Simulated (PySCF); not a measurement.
Compound: oxepane, C6H12O.
SMILES: `C1CCCOCC1`

Level: wB97X-D/def2-SVPD in PySCF, non-relativistic, on one gas-phase PBE0-D3(BJ)/def2-SVP geometry that isn't relaxed in the solvent. The solvent is an IEF-PCM continuum (Bondi radii, 1.10 Å for H, scaled by 1.2), and excitations are vertical TDDFT with non-equilibrium linear response and a frozen core. Only the electrostatic response of the medium enters.

Gas-phase singlets (H = HOMO, L = LUMO):

```tsv
state	E (eV)	λ (nm)	f	leading configurations
S1	7.378	168	0.018	H→L 73%, H→L+3 14%
S2	7.986	155	0.030	H→L+2 66%, H→L+1 16%
S3	8.137	152	0.049	H→L+1 62%, H→L+2 19%
S4	8.411	147	0.005	H→L+3 50%, H→L 17%, H→L+5 9%
S5	8.623	144	0.008	H-1→L 73%
```

What are the lowest 5 singlets in cyclohexane (ε = 2.017)?

```csv
state,E (eV),λ (nm),f,leading configurations,change by rank (eV)
S1,7.388,168,0.019,"H→L 73%, H→L+3 13%",+0.010
S2,8.014,155,0.050,"H→L+2 64%, H→L+1 24%",+0.028
S3,8.190,151,0.056,"H→L+1 51%, H→L+2 25%",+0.053
S4,8.447,147,0.005,"H→L+3 53%, H→L 17%, H→L+5 10%",+0.036
S5,8.637,144,0.011,H-1→L 72%,+0.014
```

What are the lowest 5 singlets in acetonitrile (ε = 35.69)?

```json
{"state": "S1", "E (eV)": "7.395", "λ (nm)": "168", "f": "0.011", "leading configurations": "H→L 77%", "change by rank (eV)": "+0.017"}
{"state": "S2", "E (eV)": "8.100", "λ (nm)": "153", "f": "0.059", "leading configurations": "H→L+2 57%, H→L+1 27%", "change by rank (eV)": "+0.114"}
{"state": "S3", "E (eV)": "8.315", "λ (nm)": "149", "f": "0.046", "leading configurations": "H→L+1 42%, H→L+3 26%, H→L+2 12%", "change by rank (eV)": "+0.178"}
{"state": "S4", "E (eV)": "8.522", "λ (nm)": "145", "f": "0.004", "leading configurations": "H→L+3 39%, H→L 14%, H→L+2 12%", "change by rank (eV)": "+0.111"}
{"state": "S5", "E (eV)": "8.659", "λ (nm)": "143", "f": "0.011", "leading configurations": "H-1→L 71%", "change by rank (eV)": "+0.036"}
```

The ground-state energy changes by -0.122 eV from gas to acetonitrile. By how much does the total energy of gas-phase S2 change?

E(S2) = E(S0) + excitation energy, so it changes by -0.122 + 0.114 = -0.008 eV: it is lowered less than the ground state, which is what a blue shift means. This is the vertical state, with the slow part of the continuum still set for S0.

How do the frontier levels move from gas to acetonitrile?

```
orbital  gas (eV)  solvent (eV)  change (eV)
 LUMO+2      2.96          3.07        +0.11
 LUMO+1      2.89          3.05        +0.16
   LUMO      2.38          2.49        +0.11
   HOMO     -9.08         -9.13        -0.05
 HOMO-1    -10.35        -10.36        -0.01
 HOMO-2    -10.81        -10.67        +0.14
 HOMO-3    -10.96        -10.82        +0.14
```

The HOMO–LUMO gap goes from 11.46 to 11.63 eV. Rows go by rank; for LUMO, LUMO+1 and LUMO+2 the atom shares or the degeneracy differ between the runs, so the row needn't follow one orbital.

wB97X-D is run here without its empirical dispersion term; that term would change no orbital, density or response property at a fixed geometry.

Timing: 3 timed runs behind this (TDDFT wB97X-D/def2-SVPD; inputs of 19 atoms) took 44 to 72 s of wall time each, on one thread (processor not recorded).
